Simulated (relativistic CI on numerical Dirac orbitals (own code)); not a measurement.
Inner-shell lines of Gd²⁸⁺

Computed by Dirac-Coulomb-Breit CI, orbitals from a KLI potential per configuration, a model potential for QED, valence Slater integrals scaled by 0.85 (own radial code, finite nucleus).

Configurations in the expansion (outside the closed core [Ar] 4s2 4p6): 3d10, 3d9.4f, 3d9.5p, 3d9.5f. Levels of other configurations are missing.

The table holds the strongest lines. The upper levels have an inner-shell vacancy. Auger decay, open to those above the ionisation limit, is not computed, and radiative decays to configurations outside the model are missing too. Absolute energies can be off by a few tenths of a per cent, and at this charge the scaling can make term splittings too narrow, so close lines can change order. LS names give the leading component, which can be well under half, for lower levels too. Brackets number the levels in order of energy.

```json
{"E (eV)": "1315.21", "Upper": "3d9.4f 3P°_1 [3]", "Lower": "3d10 1S_0 [1]", "A (s⁻¹)": "1.98e+11", "gA (s⁻¹)": "5.95e+11"}
{"E (eV)": "1328.98", "Upper": "3d9.4f 3D°_1 [13]", "Lower": "3d10 1S_0 [1]", "A (s⁻¹)": "3.74e+13", "gA (s⁻¹)": "1.12e+14"}
{"E (eV)": "1362.85", "Upper": "3d9.4f 1P°_1 [21]", "Lower": "3d10 1S_0 [1]", "A (s⁻¹)": "1.27e+14", "gA (s⁻¹)": "3.81e+14"}
{"E (eV)": "1525.19", "Upper": "3d9.5p 1P°_1 [26]", "Lower": "3d10 1S_0 [1]", "A (s⁻¹)": "9.27e+11", "gA (s⁻¹)": "2.78e+12"}
{"E (eV)": "1539.84", "Upper": "3d9.5p 3D°_1 [29]", "Lower": "3d10 1S_0 [1]", "A (s⁻¹)": "8.26e+11", "gA (s⁻¹)": "2.48e+12"}
{"E (eV)": "1556.19", "Upper": "3d9.5p 3P°_1 [31]", "Lower": "3d10 1S_0 [1]", "A (s⁻¹)": "1.08e+11", "gA (s⁻¹)": "3.25e+11"}
{"E (eV)": "1643.12", "Upper": "3d9.5f 3P°_1 [35]", "Lower": "3d10 1S_0 [1]", "A (s⁻¹)": "8.30e+10", "gA (s⁻¹)": "2.49e+11"}
{"E (eV)": "1650.24", "Upper": "3d9.5f 3D°_1 [45]", "Lower": "3d10 1S_0 [1]", "A (s⁻¹)": "3.48e+13", "gA (s⁻¹)": "1.04e+14"}
{"E (eV)": "1680.39", "Upper": "3d9.5f 1P°_1 [53]", "Lower": "3d10 1S_0 [1]", "A (s⁻¹)": "4.84e+13", "gA (s⁻¹)": "1.45e+14"}
```

Timing: the run behind this needed 0.21 s of wall time on one thread (processor not recorded).
